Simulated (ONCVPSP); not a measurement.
## Building the ONCV potential for platinum (PBE, scalar-relativistic).

The input file (ONCVPSP 4.0.1):

```
# ATOM AND REFERENCE CONFIGURATION
# atsym  z   nc   nv     iexc    psfile
  Pt 78.00   10    4        4      upf
#
#   n    l    f
    1    0    2.00
    2    0    2.00
    2    1    6.00
    3    0    2.00
    3    1    6.00
    3    2   10.00
    4    0    2.00
    4    1    6.00
    4    2   10.00
    4    3   14.00
    5    0    2.00
    5    1    6.00
    5    2    9.00
    6    1    1.00
#
# PSEUDOPOTENTIAL AND OPTIMIZATION
# lmax
    2
#
#   l,   rc,      ep,       ncon, nbas, qcut
    0    1.30    0.00    3    6    9.90
    1    1.85    0.00    4    7    9.20
    2    1.90    0.00    4    9    9.90
#
# LOCAL POTENTIAL
# lloc, lpopt,  rc(5),   dvloc0
    4    5    0.90    0.00
#
# VANDERBILT-KLEINMAN-BYLANDER PROJECTORs
# l, nproj, debl
    0    2    2.70
    1    2    3.90
    2    2    3.60
#
# MODEL CORE CHARGE
# icmod, fcfact, rcfact
    3    2.00    1.40
#
# LOG DERIVATIVE ANALYSIS
# epsh1, epsh2, depsh
   -5.00    5.00    0.04
#
# OUTPUT GRID
# rlmax, drl
    6.00    0.01
#
# TEST CONFIGURATIONS
# ncnf
    4
# nvcnf
#   n    l    f
    5
    5    0    2.00
    5    1    6.00
    5    2    9.00
    6    1    0.00
    6    0    1.00
#
    4
    5    0    2.00
    5    1    6.00
    5    2    9.00
    6    1    0.00
#
    4
    5    0    2.00
    5    1    6.00
    5    2    8.00
    6    1    0.00
#
    5
    5    0    1.00
    5    1    6.00
    5    2    9.00
    6    1    0.00
    6    0    1.00
#
```

Command:

```bash
oncvpsp.x < Pt.dat > Pt.out
```

Output (shortened: citation, most of the input echo, consistency checks and plot data are left out):

```
ONCVPSP  (Optimized Norm-Conservinng Vanderbilt PSeudopotential)
scalar-relativistic version 4.0.1

#   n    l    f        energy (Ha)
    1    0    2.00    -2.8826648E+03
    2    0    2.00    -5.0645891E+02
    2    1    6.00    -4.3886229E+02
    3    0    2.00    -1.1902037E+02
    3    1    6.00    -9.9339225E+01
    3    2   10.00    -7.8017936E+01
    4    0    2.00    -2.5634422E+01
    4    1    6.00    -1.9181568E+01
    4    2   10.00    -1.1350151E+01
    4    3   14.00    -2.6495776E+00
    5    0    2.00    -3.8171503E+00
    5    1    6.00    -2.1349921E+00
    5    2    9.00    -2.9821172E-01
    6    1    1.00    -6.7451353E-02

Reference configufation results
  iterations    28
  all-electron total energy (Ha)   -1.84133300D+04

Begin loop to  construct optimized pseudo wave functions
and semi-local pseudopoentials for all angular momenta

WARNING wellstate: negative energy specified for n= 6 l=  0
WARNING scattering state with energy  0.25000000
WARNING will be used for the first projector

   Wellstate for l =  0  n =  7
     eigenvalue =   0.2500
     asymptotic potential =   0.7500
     half-point radius =  7.0341

Calculating optimized projector #   1

 for l=   0

    Fraction of norm inside rc  0.869685
    Optimizing pswf for qcut=   9.91 a_B^-1,  ecut=  49.11 Ha
    Residual kinetic energy error=  5.55D-06 Ha
 ERROR pspot:  first pseudo wave function has node,          program will stop
 ERROR pspot: try changing psp parameters for this l
```

The run stopped because the optimised pseudo-wave of the first projector has a node, so the radial equation cannot be inverted for a potential.

The run took about 0.33 s on one core of a shared server CPU.
